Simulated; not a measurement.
Charge is removed step by step from the 3s1/2 level of neutral plutonium, starting from [Rn] 5f6 7s2. All-electron calculation, Dirac Kohn-Sham, LDA (Slater exchange, Perdew-Wang correlation), spin-unpolarised, spherical densities, finite nucleus; open shells fill j = l - 1/2 first; Fermi nuclear charge, rms radius 5.8948 fm. Program: a radial shooting solver on a logarithmic mesh with Libxc functionals.

removed (e)	E - E(0) (eV)	eigenvalue (eV)	E minus straight line (eV)
0	0.000	-5826.8	0.000
0.1	583.12	-5835.5	-3.985
0.2	1167.1	-5844.3	-7.098
0.3	1752.0	-5853.1	-9.332
0.4	2337.7	-5861.9	-10.683
0.5	2924.4	-5870.8	-11.146
0.6	3511.9	-5879.8	-10.717
0.7	4100.3	-5888.8	-9.392
0.8	4689.6	-5897.8	-7.166
0.9	5279.9	-5906.8	-4.037
1	5871.0	-5915.9	0.000

Removing the whole electron costs 5871.0 eV by Delta-SCF, against 5826.8 eV from minus the eigenvalue at the starting occupation. Slater's transition state (half an electron removed) gives 5870.8 eV. Integrating minus the eigenvalue over the occupation (Janak's theorem) gives 5871.0 eV. The mean slope of the eigenvalue, de/dn, is 89.1 eV per electron.

Timing: 11 timed runs behind this took 0.18 to 0.22 s of wall time each (median 0.18 s), on one thread (processor not recorded).
